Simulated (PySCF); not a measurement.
# A parent and its derivatives

The calculation used TDDFT PBE0/def2-SVPD, vertical, gas phase, core orbitals frozen in the response, def2 core potentials past Kr (PySCF). Geometries: PBE0-D3(BJ)/def2-SVP; one conformer of each isolated species. Triplets are in the Tamm–Dancoff approximation. Atoms past krypton carry core potentials; spin–orbit coupling is left out.

Parent: In(NH3)Me3 (`[CH3][In]([CH3])([CH3])<-[NH3]`), with lowest singlet excitation energy 5.10 eV, HOMO energy -6.48 eV, lowest triplet energy 4.97 eV, S1–T1 gap 0.13 eV, mean static polarisability 90.6 au, LUMO energy -0.46 eV. Its spectrum: 5.10 eV (f 0.022); 5.11 eV (f 0.023); 5.87 eV (f 0.063); 5.88 eV (f 0.064); 6.67 eV (f 0.008).

Shifts from the parent:

```tsv
change	SMILES	Δ S1 (eV)	Δ HOMO (eV)	Δ T1 (eV)	Δ S1−T1 (eV)	Δ α (au)	Δ LUMO (eV)
donor: NH3 to SbMe3	[CH3][In]([CH3])([CH3])<-[Sb]([CH3])([CH3])[CH3]	+0.32	-0.08	0.00	+0.32	+73.5	+0.28
donor: NH3 to H2S	[CH3][In]([CH3])([CH3])<-[SH2]	+0.20	-0.28	+0.19	+0.02	+11.8	-0.08
donor: NH3 to PH3	[CH3][In]([CH3])([CH3])<-[PH3]	+0.52	-0.21	+0.33	+0.19	+18.9	+0.28
donor: NH3 to OMe2	C[O](C)->[In]([CH3])([CH3])[CH3]	+0.47	-0.10	+0.26	+0.20	+17.8	+0.42
donor: NH3 to H2O	[CH3][In]([CH3])([CH3])<-[OH2]	0.00	-0.22	-0.01	+0.01	-4.5	-0.18
donor: NH3 to NHMe2	C[NH](C)->[In]([CH3])([CH3])[CH3]	+0.40	-0.02	+0.29	+0.12	+22.2	+0.39
donor: NH3 to NCMe	CC#[N]->[In]([CH3])([CH3])[CH3]	+0.03	+0.18	+0.07	-0.04	+19.0	+0.21
donor: NH3 to py	[CH3][In]([CH3])([CH3])<-[n]1ccccc1	-1.36	+0.16	-1.31	-0.05	+50.4	-1.31
```

(1) Predict the same shifts for this change: donor: NH3 to CNMe (`C[N+]#[C-]->[In]([CH3])([CH3])[CH3]`).

Answers

(1) Δ lowest singlet excitation energy -0.41 eV, Δ HOMO energy +0.18 eV, Δ lowest triplet energy -0.41 eV, Δ S1–T1 gap 0.00 eV, Δ mean static polarisability +21.9 au, Δ LUMO energy -0.14 eV. Spectrum: 4.69 eV (f 0.002); 4.72 eV (f 0.026 summed over 2 states); 4.84 eV (f 0.097); 5.43 eV (f 0.026); 5.45 eV (f 0.026). S1 falls most with donor: NH3 to py (-1.36 eV), and it rises most with donor: NH3 to PH3 (+0.52 eV). S1 is simply the lowest singlet of each species and needn't be the same kind of state throughout. Over these 9 changes the shifts of S1 and of the HOMO–LUMO gap correlate with r = 1.00.

Lowest levels of each derivative:
- `[CH3][In]([CH3])([CH3])<-[Sb]([CH3])([CH3])[CH3]`: 5.42 eV (f 0.033 summed over 2 states); 5.46 eV (f 0.019); 5.49 eV (f 0.020)
- `[CH3][In]([CH3])([CH3])<-[SH2]`: 5.30 eV (f 0.025); 5.38 eV (f 0.025); 5.56 eV (f 0.012)
- `[CH3][In]([CH3])([CH3])<-[PH3]`: 5.62 eV (f 0.124 summed over 2 states); 5.66 eV (f 0.003 summed over 2 states); 5.74 eV (f 0.011)
- `C[O](C)->[In]([CH3])([CH3])[CH3]`: 5.57 eV (f 0.065); 5.63 eV (f 0.066); 5.94 eV (f 0.009)
- `[CH3][In]([CH3])([CH3])<-[OH2]`: 5.10 eV (f 0.016); 5.12 eV (f 0.014); 5.72 eV (f 0.064)
- `C[N+]#[C-]->[In]([CH3])([CH3])[CH3]`: 4.69 eV (f 0.002); 4.72 eV (f 0.026 summed over 2 states); 4.84 eV (f 0.097)
- `C[NH](C)->[In]([CH3])([CH3])[CH3]`: 5.50 eV (f 0.058); 5.56 eV (f 0.061); 5.97 eV (f 0.018)
- `CC#[N]->[In]([CH3])([CH3])[CH3]`: 5.13 eV (f 0.001); 5.15 eV (f 0.011 summed over 2 states); 5.21 eV (f 0.066)
- `[CH3][In]([CH3])([CH3])<-[n]1ccccc1`: 3.74 eV (f 0.023); 3.82 eV (f 0.001); 4.23 eV (f 0.000)

Run times: 10 timed runs behind this (TDDFT PBE0/def2-SVPD; inputs of 16 to 26 atoms) took 48 s to 5.9 min of wall time each (median 2.8 min), on one thread of various Arm Neoverse and Intel Xeon processors. The hosts were shared with other jobs.
